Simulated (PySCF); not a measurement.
RuCp(CO)2(SCN): computed shieldings and shifts

RuCp(CO)2(SCN), C8H5NO2RuS, point group C1.

Bonds: Ru1-C2, Ru1-C3, Ru1-C4, Ru1-C5, Ru1-C6, Ru1-C12, Ru1-C14, Ru1-S16, C2-C3, C2-C6, C3-C4, C4-C5, C5-C6, C12-O13, C14-O15, S16-C17, C17-N18. C2 carries H7; C3 carries H8; C4 carries H9; C5 carries H10; C6 carries H11.

GIAO calculations in PySCF on the PBE0-D3(BJ)/def2-SVP structure: isolated species, scalar relativity only through the core potential, equivalent atoms averaged; basis pcSseg-1 (def2-TZVP on Ru).

Problem. Give the isotropic shieldings (ppm) with B3LYP, PBE0.

Solution. 
```tsv
atoms	environment	B3LYP	PBE0
S16	sulfur bonded to C, Ru	811	842
O13/O15	oxygen bonded to C	-86.0	-84.6
N18	nitrogen bonded to C	-41.8	-36.6
C12/C14	carbon bonded to O, Ru	-43.2	-38.1
C17	carbon bonded to N, S	51.3	55.6
C2/C3/C4/C5/C6	carbon bonded to 2 C, Ru, H	83.9	90.1
H7/H8/H9/H10/H11	hydrogen on a carbon bonded to 2 C, Ru	26.21	26.02
HOMO–LUMO gap (eV)	–	4.13	4.56
```

Problem. And the chemical shifts, against references computed in the same way?

Solution. 
| atoms | nucleus, reference | B3LYP | PBE0 |
| --- | --- | --- | --- |
| S16 | 33S, CS2 | -326 | -346 |
| O13/O15 | 17O, H2O | 420.0 | 419.2 |
| N18 | 15N, NH3 | 305.3 | 302.3 |
| C12/C14 | 13C, TMS | 222.5 | 222.5 |
| C17 | 13C, TMS | 128.0 | 128.8 |
| C2/C3/C4/C5/C6 | 13C, TMS | 95.4 | 94.3 |
| H7/H8/H9/H10/H11 | 1H, TMS | 5.18 | 5.25 |

Problem. Which part of the shielding of S16 depends on the functional?

Solution. Diamagnetic: B3LYP 1055, PBE0 1054 ppm; paramagnetic: B3LYP -243, PBE0 -212 ppm. The diamagnetic part, set mainly by inner electrons, hardly moves; the paramagnetic part goes with low-lying magnetically allowed excitations and carries the spread.

Ru is described by an effective core potential, so it has no shielding of its own here; spin–orbit effects on the atoms bonded to it, which can be large, are absent, and the values of these neighbours are rough. The averaged C atoms aren't alike in the static structure (σ from 59 to 93 ppm); the average presumes fast exchange among these sites. Unscaled 17O shifts of doubly bonded oxygen tend to come out too high, by tens of ppm or more. Experimental scales use liquid or dissolved standards, which lie at an offset from isolated NH3 (liquid NH3: subtract about 20 ppm) and H2O (liquid H2O: subtract about 36 ppm). Unscaled 15N shifts of sp2 nitrogen come out 20 to 40 ppm too high even then.

Wall times with 18 atoms in the input: B3LYP/pcSseg-1 Ru:def2-TZVP NMR shielding, 4.6 min; PBE0/pcSseg-1 Ru:def2-TZVP NMR shielding, 6.1 min. They ran on one thread of Intel Xeon at 2.5 GHz. This isn't a like-for-like benchmark. The hosts were shared, so the times are rough.
